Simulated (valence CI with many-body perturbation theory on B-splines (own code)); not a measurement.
# Pa68+: magnetic and hyperfine properties of the levels

Computed by configuration interaction combined with many-body perturbation theory (CI+MBPT): five valence electrons over a frozen Dirac-Fock core [Ar], radial functions for each j: 7 s, 7 p, 8 d, 6 f, 4 g, 1 h, with the one-electron correlation potential Σ1, the two-electron term Σ2, the three-electron term Σ3, Breit, model QED; selected CI, second order for the rest, scaled by the run's own slope (own B-spline code, finite nucleus).

The last digits are not significant, and no measured levels were compared; by estimate large intervals hold to a few tenths of a per cent, small ones and those within an open d or f shell to about a per cent. Excitations out of the core, of the other parity, are not computed and may begin above about 331 eV (a cautious bound); beyond it only levels of the ground parity were kept, without lifetimes. Only levels of the ground parity were solved; by the run's estimate the other parity begins above the list, which can be wrong where configurations are misplaced.

A/g_I is the dipole constant over the nuclear g factor μ/I (μ in nuclear magnetons, uniformly magnetised nucleus), B/Q the quadrupole constant per barn. Both hold the static response of the core; the bare values leave it out. Large factors of s and p1/2 electrons are usually good to 5 to 10 %; those of open d and f shells near neutrality can be off by tens of per cent, and small factors of p3/2, d and f electrons come from cancelling terms and can be off by a factor of two or in sign, in half-filled shells by more. B is blank for J = 1/2, where it vanishes, and for nearly pure S terms. Energies count from the lowest level.

Levels are named by their leading jj configuration (3d3/2^4 stands for four electrons in 3d with j = 3/2), which in mixed levels can hold well under half, so a name can repeat and another be missing. Letters in brackets count levels of one name in rising energy.

| Level | E (Ry) | g | A/g_I (MHz) | A/g_I bare | B/Q (MHz/b) | B/Q bare |
| --- | --- | --- | --- | --- | --- | --- |
| (3d3/2^4 3d5/2) J=5/2 | 0.000 | 1.218 | 79200 | 81000 | 161000 | 161000 |
| (3d3/2^3 3d5/2^2) J=5/2 [a] | 12.715 | 1.306 | 45300 | 47600 | 51900 | 51800 |
| (3d3/2^3 3d5/2^2) J=7/2 [a] | 13.726 | 1.155 | 90500 | 91900 | 168000 | 168000 |
| (3d3/2^3 3d5/2^2) J=11/2 | 13.754 | 1.081 | 119000 | 120000 | -17200 | -17900 |
| (3d3/2^3 3d5/2^2) J=3/2 [a] | 13.985 | 1.102 | 121000 | 122000 | 139000 | 139000 |
| (3d3/2^3 3d5/2^2) J=9/2 | 14.392 | 1.118 | 106000 | 107000 | 175000 | 175000 |
| (3d3/2^3 3d5/2^2) J=5/2 [b] | 14.833 | 1.113 | 109000 | 110000 | -18400 | -18400 |
| (3d3/2^3 3d5/2^2) J=7/2 [b] | 15.213 | 1.052 | 130000 | 131000 | -190000 | -191000 |
| (3d3/2^3 3d5/2^2) J=1/2 | 15.384 | 1.700 | -65500 | -60800 |  |  |
| (3d3/2^3 3d5/2^2) J=3/2 [b] | 17.140 | 0.804 | 208000 | 208000 | -193000 | -194000 |
| (3d3/2^2 3d5/2^3) J=5/2 [a] | 26.336 | 1.329 | 28600 | 31000 | 5480 | 5520 |
| (3d3/2^2 3d5/2^3) J=11/2 | 27.116 | 1.085 | 115000 | 116000 | 1430 | 1460 |
| (3d3/2^2 3d5/2^3) J=7/2 [a] | 27.180 | 1.201 | 75800 | 77400 | -3490 | -3520 |
| (3d3/2^2 3d5/2^3) J=9/2 [a] | 27.342 | 1.133 | 99100 | 100000 | -9070 | -9120 |
| (3d3/2^2 3d5/2^3) J=13/2 | 27.519 | 1.058 | 125000 | 126000 | -47.0 | -31.9 |
| (3d3/2^2 3d5/2^3) J=1/2 [a] | 27.978 | 0.395 | 355000 | 352000 |  |  |
| (3d3/2^2 3d5/2^3) J=3/2 [a] | 28.069 | 1.147 | 95800 | 97100 | 1470 | 1430 |
| (3d3/2^2 3d5/2^3) J=5/2 [b] | 28.108 | 1.015 | 139000 | 140000 | -7950 | -7950 |
| (3d3/2^2 3d5/2^3) J=9/2 [b] | 28.573 | 1.087 | 115000 | 116000 | 2210 | 2230 |
| (3d3/2^2 3d5/2^3) J=7/2 [b] | 28.794 | 0.971 | 155000 | 155000 | -2240 | -2260 |
| (3d3/2^2 3d5/2^3) J=3/2 [b] | 29.031 | 0.856 | 193000 | 193000 | 8750 | 8860 |
| (3d3/2^2 3d5/2^3) J=5/2 [c] | 29.103 | 1.043 | 130000 | 131000 | 7080 | 7060 |
| (3d3/2^2 3d5/2^3) J=7/2 [c] | 29.677 | 1.017 | 140000 | 140000 | 2040 | 2040 |
| (3d3/2^2 3d5/2^3) J=1/2 [b] | 29.732 | 1.726 | -99400 | -94800 |  |  |
| (3d3/2^2 3d5/2^3) J=9/2 [c] | 30.534 | 1.098 | 111000 | 112000 | 26800 | 27000 |
| (3d3/2^2 3d5/2^3) J=3/2 [c] | 32.066 | 1.168 | 88100 | 89600 | -22800 | -23000 |
| (3d3/2^2 3d5/2^3) J=5/2 [d] | 32.526 | 1.165 | 88100 | 89500 | 20200 | 20400 |
| (3d3/2 3d5/2^4) J=5/2 [a] | 41.010 | 1.254 | 50300 | 52200 | -60400 | -60400 |
| (3d3/2 3d5/2^4) J=7/2 [a] | 41.893 | 1.165 | 88700 | 90200 | -182000 | -183000 |
| (3d3/2 3d5/2^4) J=11/2 | 41.932 | 1.065 | 121000 | 122000 | 16200 | 17000 |
| (3d3/2 3d5/2^4) J=3/2 [a] | 42.217 | 1.018 | 128000 | 128000 | -143000 | -143000 |
| (3d3/2 3d5/2^4) J=9/2 | 42.650 | 1.108 | 107000 | 108000 | -195000 | -195000 |
| (3d3/2 3d5/2^4) J=5/2 [b] | 43.131 | 1.102 | 108000 | 109000 | 31100 | 31200 |
| (3d3/2 3d5/2^4) J=7/2 [b] | 43.471 | 1.022 | 134000 | 135000 | 209000 | 209000 |
| (3d3/2 3d5/2^4) J=1/2 | 44.059 | 1.442 | -46800 | -44100 |  |  |
| (3d3/2 3d5/2^4) J=3/2 [b] | 45.711 | 0.838 | 206000 | 205000 | 210000 | 211000 |

Q: Take the isotope of mass number 231, with I = 3/2, μ = 1.99 μN and Q = -1.72 b. What is the hyperfine structure of (3d3/2^3 3d5/2^2) J=9/2?

A: From the table A = 140000 MHz, B = -301000 MHz. Shifts from the centre of gravity in MHz: F = 3: -1290000, F = 4: -532000, F = 5: 230000, F = 6: 870000.

Timing: the run behind this took 1.7 min (wall time) on one thread of Arm Neoverse N1. The host was shared, so the time is rough.
